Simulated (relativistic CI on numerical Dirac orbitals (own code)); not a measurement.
# Radial parameters of Am⁶⁷⁺

Method of calculation: Dirac-Coulomb-Breit CI, KLI orbitals optimised for each configuration, a model potential for QED, unscaled Slater integrals (own radial code, finite nucleus).

Slater integrals F^k, G^k are unscaled and averaged over j, outside the closed core [Ne]; ζ comes from projecting the Hamiltonian with its Breit term on Σ l·s of the shell.

- 3s2 3p6 3d9 4s: ζ(3d) = 707650, G^2(3d,4s) = 90480 cm⁻¹; <r>(3d) = 0.1277, <r^2>(3d) = 0.01894, <r>(4s) = 0.2686, <r^2>(4s) = 0.08152 (bohr units).
- 3s2 3p6 3d9 4p: ζ(3d) = 707780, F^2(3d,4p) = 268870, G^1(3d,4p) = 85973, G^3(3d,4p) = 87855, ζ(4p) = 2.1058e+06 cm⁻¹; <r>(3d) = 0.1277, <r^2>(3d) = 0.01894, <r>(4p) = 0.2786, <r^2>(4p) = 0.08841 (bohr units).
- 3s2 3p6 3d9 4d: ζ(3d) = 707590, F^2(3d,4d) = 287500, F^4(3d,4d) = 148340, G^0(3d,4d) = 88890, G^2(3d,4d) = 116140, G^4(3d,4d) = 92581, ζ(4d) = 256410 cm⁻¹; <r>(3d) = 0.1277, <r^2>(3d) = 0.01894, <r>(4d) = 0.2749, <r^2>(4d) = 0.08667 (bohr units).

Averages of the first 10 configurations, taken without configuration mixing, which lowers the lowest level and can move excited configurations by several eV; other configurations of the list can lie among them:

```tsv
Configuration	Parity	States	Average energy above the lowest level (eV)
3s2 3p6 3d10	even	1	0.5
3s2 3p6 3d9 4s	even	20	2977.9
3s2 3p6 3d9 4p	odd	60	3392.5
3s2 3p6 3d9 4d	even	100	3788.5
3s2 3p5 3d10 4s	odd	12	4020.9
3s2 3p6 3d9 4f	odd	140	4058.8
3s2 3p5 3d10 4p	even	36	4435.9
3s2 3p6 3d8 4s2	even	45	6005.7
3s2 3p6 3d8 4s 4p	odd	540	6411.5
3s2 3p5 3d10 4d	odd	60	4830.9
```

Run time: the calculation behind this needed 0.72 s of wall time on one thread (processor not recorded).
